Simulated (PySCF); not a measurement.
## How methods differ on the ionisation energy of Rn

Rn [Rn] (1S) → Rn⁺ [Xe] 4f14 5d10 6s2 6p5 (2P), as a difference of total energies. Computed with PySCF 2.14 in aug-cc-pwCVTZ-DK3 with one added diffuse shell each of s, d, f type (12s10p9d6f1g, 138 functions), with the spin-free X2C one-electron Hamiltonian (Gaussian nucleus). Correlated levels: valence: [Xe] 4f14 5d10 frozen; valence and next inner shell: [Kr] 4d10 4f14 frozen. The calculations carry no spin-orbit coupling.

| method | ionisation energy (eV) | plus first-order spin-orbit estimate | error of that sum (eV) |
| --- | --- | --- | --- |
| UHF | 10.747 | 9.626 | -1.122 |
| LDA | 11.921 | 10.800 | +0.052 |
| PBE | 11.606 | 10.485 | -0.263 |
| PBE0 | 11.661 | 10.540 | -0.208 |
| r2SCAN | 11.655 | 10.534 | -0.214 |
| MP2 (valence) | 11.534 | 10.413 | -0.335 |
| SCS-MP2 (valence) | 11.479 | 10.358 | -0.390 |
| MP2 (valence and next inner shell) | 11.732 | 10.611 | -0.137 |
| SCS-MP2 (valence and next inner shell) | 11.611 | 10.490 | -0.258 |

Reference: 10.748 eV (measured; NIST Atomic Spectra Database, ionization energies).

A first-order spin-orbit estimate (lowest level to lowest level, LS coupling) adds -1.121 eV.
